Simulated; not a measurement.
Isolated molecules relaxed with PBE0-D4/def2-TZVP; ΔE leaves out vibrations. CCSD(T)/CBS is the MP2 limit (def2-TZVPP, def2-QZVPP) plus CCSD(T) − MP2 in def2-TZVPP, frozen cores. This one scheme is used for every species. DFT in def2-TZVPP. Each species was taken in one conformer, which may not be the lowest.

Reaction (substitution at a C–N bond): `NCBO` + `[SiH3]S` → `OBCS[SiH3]` + NH₃

```
        level  ΔE (kJ/mol)
       PBE-D4        -17.7
MP2/CBS(def2)        -28.3
```

Task: What does CCSD(T)/CBS give? (Estimate.)

Result: Computed: -22.4 kJ/mol. The listed levels differ from it by 4.7, -5.9 kJ/mol.

Largest T1 diagnostic among the species: 0.012.

The D4 term adds −5.7 kJ/mol with B3LYP and −3.4 kJ/mol with PBE0; it sums over pairs of atoms, weighted by their polarisabilities, and B3LYP, whose exchange is more repulsive, gets the larger term.

B3LYP here is the variant with VWN-RPA as its local correlation; programs differ in this.

CCSD(T)/CBS has its own doubt, a few kJ/mol and more with outer-core shells, so smaller differences from it don't rank the levels.

Wall times of runs on species here (4 to 12 atoms): PBE-D4/def2-TZVPP single point (4 runs), 1.1 to 3.9 s each; MP2/def2-QZVPP single point (2 runs), 5.5 to 60 s each. They ran on 2 to 4 threads of AMD EPYC 7R13 or Intel Xeon Platinum 8259CL (where recorded). Some hosts were shared with other jobs. The program was a development build.
